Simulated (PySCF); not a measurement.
## Identify the compound

Molecular formula: CH15N2OPSi4. Simulated spectra:

¹H NMR (300 MHz, computed): δ 4.87 (s, 3H), 4.58 (s, 6H), 2.50 (s, 3H), 1.58 (m, 2H), 0.39 (br s, 1H).

¹³C{¹H} NMR (computed): δ 28.5 (CH3).

PySCF 2.14.0 with density-fitted response routines calculation with geometry: PBE0-D3(BJ)/def2-SVP and GIAO CAM-B3LYP/pcSseg-1 shieldings; one averaged value for each set of equivalent atoms, one computed conformer, isolated molecule, non-relativistic Hamiltonian.

δ = σ(ref) − σ, references computed at the same level: ¹H, ¹³C against TMS.

Deduce the structure.

Answers


1. Carbon types of the structure: 1 × CH3, leaving 12 H on heteroatoms.
2. δC 28.5: methyl carbon bonded to N; deshielded by the electronegative neighbour.
3. δH 4.87: hydrogen on a silicon bonded to O.
4. δH 4.58: hydrogen on a silicon bonded to N.
5. δH 2.50: hydrogen on a methyl carbon bonded to N; its carbon carries N, which withdraws density.
6. δH 1.58: hydrogen on a phosphorus bonded to Si.
7. δH 0.39: hydrogen on a nitrogen bonded to C, Si; exchangeable; this is the value without hydrogen bonding to other molecules.

Structure: SMILES [SiH3]O[Si@](NC)(P)N([SiH3])[SiH3].

The data come from this structure; uniqueness wasn't tested.

Exchangeable OH/NH protons stand at their gas-phase positions; hydrogen bonding in a real sample shifts them, mostly to higher δ. Splittings by ³¹P in the carbon and heteronuclear signals aren't shown, as no couplings were computed. Shifts are as computed, not scaled to solution data. Of 1211 compounds with measured shifts, 218 miss one by over three times the rms of a fit or turn the order of signals round; such compounds aren't used in these exercises. Multiplicities follow the n + 1 count of equivalent neighbours, as no J values were calculated; m marks all less simple cases, F and P coupling included.

Time and hardware: the CAM-B3LYP/pcSseg-1 NMR shielding run behind this (24 atoms in its input) took 2.2 min (wall time) on one thread of Intel Xeon Platinum 8488C, with a peak memory of 1.8 GiB. The host was shared, so the time is rough.
